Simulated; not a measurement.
Reaction (substitution at a C–B bond): `CC(F)[BH][AlH2]` + `BO` → `BOC(C)F` + `[BH2][AlH2]`

Calculated with an electronic-structure code (gas phase, PBE0-D4/def2-TZVP geometries, no zero-point term in ΔE). CBS: MP2 limit from def2 TZ/QZ plus the TZ coupled-cluster correction, frozen cores. This one scheme is used for every species. One conformer a species, not always the lowest. Close contacts that the SMILES don't draw, and that count in the energies: Al···F 2.07 Å in `CC(F)[BH][AlH2]`.

`CC(F)[BH][AlH2]`:

Cartesian coordinates in Å:
```
C -0.144 -1.538 -0.671
C -0.652 -0.192 -0.229
F -0.427 -0.135 1.265
B 0.093 1.075 -0.754
Al 0.753 1.562 1.204
H -0.429 -1.689 -1.715
H -0.579 -2.338 -0.071
H 0.944 -1.600 -0.600
H -1.742 -0.125 -0.296
H 0.062 1.329 -1.920
H -0.052 2.617 2.085
H 2.173 1.035 1.701
```

`BO`:

Z-matrix (Å, degrees):
```
B
O 1 1.348
H 1 1.196 2 116.8
H 1 1.202 2 120.7 3 -180.0
H 2 0.961 1 113.5 3 180.0
```

`BOC(C)F`:

```xyz
11

B    -0.260    0.836    1.824
O     0.457    0.332    0.800
C    -0.125   -0.509   -0.153
C     0.412   -0.194   -1.517
F     0.209   -1.797    0.184
H     0.327    1.515    2.610
H    -1.436    0.604    1.902
H    -1.217   -0.439   -0.092
H    -0.002   -0.890   -2.248
H     1.499   -0.281   -1.509
H     0.137    0.823   -1.801
```

`[BH2][AlH2]`:

Cartesian coordinates in Å:
```
B -0.666 -0.820 -0.352
Al 0.599 0.737 0.317
H -1.837 -0.865 -0.092
H -0.275 -1.734 -1.025
H 0.809 2.055 -0.554
H 1.371 0.627 1.707
```

```csv
species,CCSD(T)/CBS(def2) energy (Eh)
`CC(F)[BH][AlH2]`,-446.86890
`BO`,-101.80414
`BOC(C)F`,-279.50675
`[BH2][AlH2]`,-269.14094
```

Task: Work out ΔE.

Result: ΔE = (-279.50675) + (-269.14094) − (-446.86890) − (-101.80414) = 0.02535 Eh = +66.6 kJ/mol.

Largest T1 diagnostic among the species: 0.014.

In def2-TZVPP, CCSD(T) changes the Hartree–Fock value by +28.8 kJ/mol (the triples alone add +4.4 kJ/mol) and MP2 changes it by +33.6 kJ/mol. The D4 term adds +4.7 kJ/mol with B3LYP and +2.5 kJ/mol with PBE0; it sums over pairs of atoms, weighted by their polarisabilities, and B3LYP, whose exchange is more repulsive, gets the larger term. From PBE to PBE0 (25 % exact exchange), in def2-TZVPP and without D4, ΔE moves by −6.0 kJ/mol.

B3LYP here is the variant with VWN-RPA as its local correlation; programs differ in this.

Wall times of runs on species here (5 to 12 atoms): PBE0-D4/def2-TZVPP single point (4 runs), 0.65 to 3.6 s each; PBE0-D4/def2-TZVP relaxation (4 runs), 3.6 to 31 s each; PBE0-D4/def2-TZVP vibrational analysis (3 runs), 13 s to 3.3 min each; CCSD(T)/def2-TZVPP single point (4 runs), 2.5 s to 2.2 min each. They ran on 2 to 4 threads of various AMD EPYC, Arm Neoverse and Intel Xeon processors (where recorded). Some hosts were shared, and the program was a development build.
